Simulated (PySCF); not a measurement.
# Ionisation energy of Rf⁶¹⁺ by level of theory

Rf⁶¹⁺ [Kr] 4d7 (4F) → Rf⁶²⁺ [Kr] 4d6 (5D), as a difference of total energies. Calculation: PySCF 2.14, in an even-tempered Gaussian basis (18 s from 9.5 bohr⁻², ratio 2.5; 14 p from 12 bohr⁻², ratio 2.5; 8 d from 12 bohr⁻², ratio 2.5; 4 f from 56 bohr⁻², ratio 2.7; 3 g from 85 bohr⁻², ratio 2.7); the spin-free X2C one-electron Hamiltonian (Gaussian nucleus). Correlated levels: outer shells: [Ar] 3d10 frozen; virtual orbitals above 40 to 60 times the deepest correlated orbital energy dropped. The calculations carry no spin-orbit coupling.

| method | ionisation energy (eV) |
| --- | --- |
| UHF | 4153.3 |
| LDA | 4155.2 |
| PBE | 4155.7 |
| PBE0 | 4155.7 |
| r2SCAN | 4155.4 |
| MP2 (outer shells) | 4153.6 |
| SCS-MP2 (outer shells) | 4153.7 |

Spin-orbit coupling is strong in these open shells (close to jj coupling). The scalar numbers leave it out and a first-order estimate fails, so it can dominate the gap to the real levels.

Breit and QED terms and the two-electron picture change are absent.

For comparison: 4116 ± 12 eV (theoretical estimate listed by NIST; NIST Atomic Spectra Database, ionization energies).
